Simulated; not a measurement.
All-electron atom: Bh1.9+ in [Hg] 5f14 6p(1/2: 2, 3/2: 3.1) 6d4 7s2 (fractional occupations, a model configuration). Method: Dirac Kohn-Sham, PBE, spin-unpolarised, spherical densities, point nucleus; open shells fill j = l - 1/2 first; computed with a radial shooting solver on a logarithmic mesh with Libxc functionals. Some entries of the table are withheld. Estimate them.

| orbital | occ. | eigenvalue (hartree) | <r> (bohr) | r(max) (bohr) |
|---|---|---|---|---|
| 1s1/2 | 2 | -6254.276 | 0.01063 | (1) |
| 2s1/2 | 2 | -1243.580 | 0.04373 | 0.03761 |
| 2p1/2 | 2 | -1203.110 | 0.03450 | 0.02535 |
| 2p3/2 | 4 | -893.6593 | 0.04706 | 0.03652 |
| 3s1/2 | 2 | -329.0043 | 0.1153 | 0.1077 |
| 3p1/2 | 2 | -310.9748 | 0.1074 | 0.09868 |
| 3p3/2 | 4 | -236.9019 | 0.1297 | 0.1205 |
| 3d3/2 | 4 | -210.8507 | 0.1109 | 0.09143 |
| 3d5/2 | 6 | -197.5422 | 0.1171 | 0.09686 |
| 4s1/2 | 2 | -91.81611 | 0.2480 | 0.2386 |
| 4p1/2 | 2 | -83.42418 | 0.2445 | 0.2337 |
| 4p3/2 | 4 | -62.71621 | 0.2860 | 0.2740 |
| 4d3/2 | 4 | -50.22813 | 0.2781 | 0.2601 |
| 4d5/2 | 6 | -46.74343 | 0.2894 | 0.2707 |
| 4f5/2 | 6 | -30.30928 | 0.2696 | 0.2230 |
| 4f7/2 | 8 | -29.30488 | 0.2749 | 0.2275 |
| 5s1/2 | 2 | -23.08153 | 0.4960 | 0.4792 |
| 5p1/2 | 2 | -19.50085 | 0.5077 | 0.4865 |
| 5p3/2 | 4 | -13.81118 | 0.5921 | 0.5642 |
| 5d3/2 | 4 | -8.76024 | 0.6346 | 0.5884 |
| 5d5/2 | 6 | -7.94002 | 0.6613 | 0.6113 |
| 6s1/2 | 2 | -4.33669 | 1.049 | (2) |
| 6p1/2 | 2 | -3.16021 | 1.140 | 1.037 |
| 5f5/2 | 6 | -2.15195 | 0.8184 | 0.6805 |
| 6p3/2 | 3.1 | -2.11771 | 1.383 | 1.240 |
| 5f7/2 | 8 | -2.00117 | 0.8398 | 0.6945 |
| 6d3/2 | 4 | (3) | 1.868 | 1.550 |
| 7s1/2 | 2 | -0.84435 | 2.539 | 2.278 |
| 6d5/2 | 0 | (4) | 1.983 | 1.640 |

Answer. 
(1) 1s1/2 r(max) (bohr): 0.005883
(2) 6s1/2 r(max) (bohr): 0.9743
(3) 6d3/2 eigenvalue (hartree): -0.86137
(4) 6d5/2 eigenvalue (hartree): -0.78381

The run behind this took 0.22 s (wall time) on one thread (processor not recorded).
